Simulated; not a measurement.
Consider the ligand exchange at a B–Cl bond: `CB(Cl)Cl` + `N=C=O` → `CB(Cl)N=C=O` + HCl.

Computed with an electronic-structure code on PBE0-D4/def2-TZVP structures; ΔE is electronic, products minus reactants. CCSD(T)/CBS adds triple-zeta CCSD(T) − MP2 to the extrapolated MP2 energy (def2 sets, frozen cores). This one scheme is used for every species. DFT in def2-TZVPP. B3LYP here is the variant with VWN-RPA as its local correlation; programs differ in this. HSE06 is defined as in plane-wave codes. One conformer a species, not always the lowest.

```json
{"level": "LDA (SPW92)", "ΔE (kcal/mol)": "-4.5", "difference from CCSD(T)/CBS": "-0.1"}
{"level": "PBE-D4", "ΔE (kcal/mol)": "-3.6", "difference from CCSD(T)/CBS": "0.8"}
{"level": "revPBE-D4", "ΔE (kcal/mol)": "-3.7", "difference from CCSD(T)/CBS": "0.7"}
{"level": "BLYP-D4", "ΔE (kcal/mol)": "-5.0", "difference from CCSD(T)/CBS": "-0.6"}
{"level": "r2SCAN-D4", "ΔE (kcal/mol)": "-4.0", "difference from CCSD(T)/CBS": "0.4"}
{"level": "B97M-V", "ΔE (kcal/mol)": "-4.5", "difference from CCSD(T)/CBS": "-0.1"}
{"level": "PBE0-D4", "ΔE (kcal/mol)": "-4.3", "difference from CCSD(T)/CBS": "0.1"}
{"level": "B3LYP-D4", "ΔE (kcal/mol)": "-5.4", "difference from CCSD(T)/CBS": "-1.0"}
{"level": "r2SCANh-D4", "ΔE (kcal/mol)": "-4.2", "difference from CCSD(T)/CBS": "0.2"}
{"level": "r2SCAN0-D4", "ΔE (kcal/mol)": "-4.5", "difference from CCSD(T)/CBS": "-0.1"}
{"level": "HSE06-D4", "ΔE (kcal/mol)": "-4.3", "difference from CCSD(T)/CBS": "0.1"}
{"level": "BHLYP-D4", "ΔE (kcal/mol)": "-5.9", "difference from CCSD(T)/CBS": "-1.5"}
{"level": "CAM-B3LYP-D4", "ΔE (kcal/mol)": "-5.7", "difference from CCSD(T)/CBS": "-1.3"}
{"level": "ωB97X-V", "ΔE (kcal/mol)": "-4.1", "difference from CCSD(T)/CBS": "0.3"}
{"level": "ωB97M-V", "ΔE (kcal/mol)": "-4.2", "difference from CCSD(T)/CBS": "0.2"}
{"level": "PBE-QIDH", "ΔE (kcal/mol)": "-4.3", "difference from CCSD(T)/CBS": "0.1"}
{"level": "PBE", "ΔE (kcal/mol)": "-3.4", "difference from CCSD(T)/CBS": "1.0"}
{"level": "BLYP", "ΔE (kcal/mol)": "-4.6", "difference from CCSD(T)/CBS": "-0.2"}
{"level": "r2SCAN", "ΔE (kcal/mol)": "-3.8", "difference from CCSD(T)/CBS": "0.6"}
{"level": "r2SCANh", "ΔE (kcal/mol)": "-4.0", "difference from CCSD(T)/CBS": "0.4"}
{"level": "r2SCAN0", "ΔE (kcal/mol)": "-4.3", "difference from CCSD(T)/CBS": "0.1"}
{"level": "HSE06", "ΔE (kcal/mol)": "-4.0", "difference from CCSD(T)/CBS": "0.4"}
{"level": "BHLYP", "ΔE (kcal/mol)": "-5.8", "difference from CCSD(T)/CBS": "-1.4"}
{"level": "CAM-B3LYP", "ΔE (kcal/mol)": "-5.5", "difference from CCSD(T)/CBS": "-1.1"}
{"level": "LC-ωPBE", "ΔE (kcal/mol)": "-4.1", "difference from CCSD(T)/CBS": "0.3"}
{"level": "RPA@PBE/def2-TZVPP", "ΔE (kcal/mol)": "-4.4", "difference from CCSD(T)/CBS": "0.0"}
{"level": "HF/def2-SVP", "ΔE (kcal/mol)": "-7.6", "difference from CCSD(T)/CBS": "-3.2"}
{"level": "CCSD/def2-SVP", "ΔE (kcal/mol)": "-5.3", "difference from CCSD(T)/CBS": "-0.9"}
{"level": "CCSD(T)/def2-SVP", "ΔE (kcal/mol)": "-5.0", "difference from CCSD(T)/CBS": "-0.6"}
{"level": "HF/def2-TZVPP", "ΔE (kcal/mol)": "-6.5", "difference from CCSD(T)/CBS": "-2.1"}
{"level": "MP2/def2-TZVPP", "ΔE (kcal/mol)": "-4.5", "difference from CCSD(T)/CBS": "-0.1"}
{"level": "SCS-MP2/def2-TZVPP", "ΔE (kcal/mol)": "-4.8", "difference from CCSD(T)/CBS": "-0.4"}
{"level": "CCSD/def2-TZVPP", "ΔE (kcal/mol)": "-5.1", "difference from CCSD(T)/CBS": "-0.7"}
{"level": "CCSD(T)/def2-TZVPP", "ΔE (kcal/mol)": "-4.7", "difference from CCSD(T)/CBS": "-0.3"}
{"level": "HF/def2-QZVPP", "ΔE (kcal/mol)": "-6.7", "difference from CCSD(T)/CBS": "-2.3"}
{"level": "MP2/def2-QZVPP", "ΔE (kcal/mol)": "-4.4", "difference from CCSD(T)/CBS": "0.0"}
{"level": "SCS-MP2/def2-QZVPP", "ΔE (kcal/mol)": "-4.7", "difference from CCSD(T)/CBS": "-0.3"}
{"level": "HF/CBS(def2)", "ΔE (kcal/mol)": "-6.7", "difference from CCSD(T)/CBS": "-2.3"}
{"level": "MP2/CBS(def2)", "ΔE (kcal/mol)": "-4.2", "difference from CCSD(T)/CBS": "0.2"}
{"level": "CCSD/CBS(def2)", "ΔE (kcal/mol)": "-4.8", "difference from CCSD(T)/CBS": "-0.4"}
{"level": "CCSD(T)/CBS", "ΔE (kcal/mol)": "-4.4", "difference from CCSD(T)/CBS": "0"}
```

Largest T1 diagnostic among the species: 0.018.

In def2-TZVPP, CCSD(T) changes the Hartree–Fock value by +1.8 kcal/mol (the triples alone add +0.4 kcal/mol) and MP2 changes it by +2.0 kcal/mol. From BLYP to BHLYP (50 % exact exchange), in def2-TZVPP and without D4, ΔE moves by −1.2 kcal/mol.

CCSD(T)/CBS has its own doubt, a few kJ/mol and more with outer-core shells, so smaller differences from it don't rank the levels.

Wall times of runs on species here (2 to 9 atoms): CCSD(T)/def2-SVP single point (4 runs), 0.1 to 5.5 s each on 2 to 4 threads; PBE0-D4/def2-TZVPP single point (4 runs), 0.2 to 2.5 s each on 2 to 4 threads; B3LYP-D4/def2-TZVPP single point (4 runs), 0.25 to 4.4 s each on 2 to 4 threads; r2SCAN-D4/def2-TZVPP single point (4 runs), 0.6 to 4.2 s each on 2 to 4 threads; CCSD(T)/def2-QZVPP single point (2 runs), 0.95 to 28 s each on 2 threads; PBE0-D4/def2-TZVP vibrational analysis (4 runs), 1.5 s to 2.2 min each on 2 to 4 threads. The processor was Arm Neoverse V1 (where recorded). Some hosts were shared, and the program was a development build.
